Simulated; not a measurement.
A set of 12 reactions (ligand exchange), with CCSD(T)/CBS values in kJ/mol:

| reaction | ΔE |
| --- | --- |
| `[SH][Zn][Cl]` + `CCO` → `CC[O][Zn][Cl]` + H₂S | 66.7 |
| `O[Si](F)([SiH3])Cl` + NH₃ → `N[Si](O)(F)Cl` + SiH₄ | -77.2 |
| `O[SiH2][GeH3]` + `CO[SiH](O)F` → `CO[SiH](F)[O][GeH3]` + `O[SiH3]` | -28.1 |
| `[AlH2][O]CS` + `N=C=O` → `O=C=[N][AlH2]` + `OCS` | 15.4 |
| `[CH3][GaH][O]CF` + `N=C[SiH3]` → `[CH3][GaH]/[N]=C\[SiH3]` + `OCF` | 42.1 |
| `C=C[SiH2][AlH2]` + `BCO` → `BCO[SiH2][AlH2]` + `C=C` | -73.3 |
| `[SiH3]N[SiH](Cl)Cl` + `S[SiH2]Cl` → `Cl[SiH2]S[SiH](Cl)Cl` + `N[SiH3]` | 14.8 |
| `[OH][InH][OH]` + `N[SiH3]` → `[OH][InH][NH][SiH3]` + H₂O | -0.6 |
| `[F][Hf]([F])([F])[SH]` + `N=C=O` → `O=C=[N][Hf]([F])([F])[F]` + H₂S | -45.0 |
| `F[SiH2][SiH](F)Br` + NH₃ → `N[SiH2][SiH](F)Br` + H–F | 72.4 |
| `OC(F)BCl` + HBr → `ClBBr` + `OCF` | -97.0 |
| `COB(F)S` + H₂S → `COB(S)S` + H–F | 68.3 |

Calculated with an electronic-structure code (gas phase, PBE0-D4/def2-TZVP geometries, no zero-point term in ΔE). CCSD(T)/CBS is the MP2 limit (def2-TZVPP, def2-QZVPP) plus CCSD(T) − MP2 in def2-TZVPP, frozen cores. Small cases extrapolate CCSD(T) itself. Functionals use def2-TZVPP. B3LYP here is the variant with VWN-RPA as its local correlation; programs differ in this. def2 core potentials past Kr. For Br, Ga, Ge, Hf, In outer-core shells are correlated without core-valence functions, which leaves a few kJ/mol of doubt a bond. Scalar relativity is left out up to krypton. Each species was taken in one conformer, which may not be the lowest. Close contacts that the SMILES don't draw, and that count in the energies: S···Al 2.54 Å in `[AlH2][O]CS`; O···B 1.68 Å in `BCO`.

**Question.** Give the mean, mean absolute and largest difference (level minus CCSD(T)/CBS, kJ/mol) for: r2SCAN-D4, PBE0-D4, ωB97M-V, B2PLYP, PBE, r2SCAN, PBE0, B3LYP, MP2/def2-TZVPP, CCSD/def2-TZVPP, HF/def2-QZVPP, SCS-MP2/def2-QZVPP, HF/CBS(def2), CCSD/CBS(def2). (An estimate is asked.)

**Answer.** The program gave:
```
             level  mean  mean absolute  largest
         r2SCAN-D4   4.1            4.9     12.7
           PBE0-D4   3.6            6.5     12.6
           ωB97M-V   2.5            3.5      9.4
            B2PLYP   1.3            4.7     11.9
               PBE   7.4            9.5     19.4
            r2SCAN   4.6            5.1     11.8
              PBE0   5.1            6.1     14.2
             B3LYP   3.7            6.3     19.7
    MP2/def2-TZVPP  -2.6            4.1     -8.8
   CCSD/def2-TZVPP  -0.2            5.3     10.3
     HF/def2-QZVPP  -3.0           20.1    -44.0
SCS-MP2/def2-QZVPP  -2.5            4.6    -13.8
      HF/CBS(def2)  -3.0           20.2    -44.3
    CCSD/CBS(def2)  -0.3            3.3     -7.3
```

The largest T1 diagnostic in the set is 0.018, for `N=C=O` (customary mark 0.02).

CCSD(T)/CBS is a level of theory with its own doubt, and the functionals carry their triple-zeta basis error, so these figures describe this set and don't rank the functionals.

Wall times of runs on species here (2 to 13 atoms): PBE0-D4/def2-TZVPP single point (41 runs), 0.15 to 8.5 s each on 2 to 4 threads, plus one NVIDIA H100 GPU for 3 of the runs; B97M-V/def2-TZVPP single point (34 runs), 0.45 to 17 s each on 2 to 4 threads, plus one NVIDIA H100 GPU for one of the runs; wB97M-V/def2-TZVPP single point (41 runs), 0.55 to 23 s each on 2 to 4 threads, plus one NVIDIA H100 GPU for 3 of the runs; MP2/def2-QZVPP single point (27 runs), 4.3 to 38 s each on 2 to 4 threads, plus one NVIDIA H100 GPU for 3 of the runs; CCSD(T)/def2-TZVPP single point (39 runs), 0.25 s to 12 min each on 2 to 4 threads, plus one NVIDIA H100 GPU for 6 of the runs; PBE0-D4/def2-TZVP vibrational analysis (34 runs), 0.8 s to 4.4 min each on 2 to 4 threads, plus one NVIDIA H100 GPU for one of the runs. They ran on various AMD EPYC, Arm Neoverse and Intel Xeon processors (where recorded). Some hosts and some GPUs were shared with other jobs. The program was a development build.
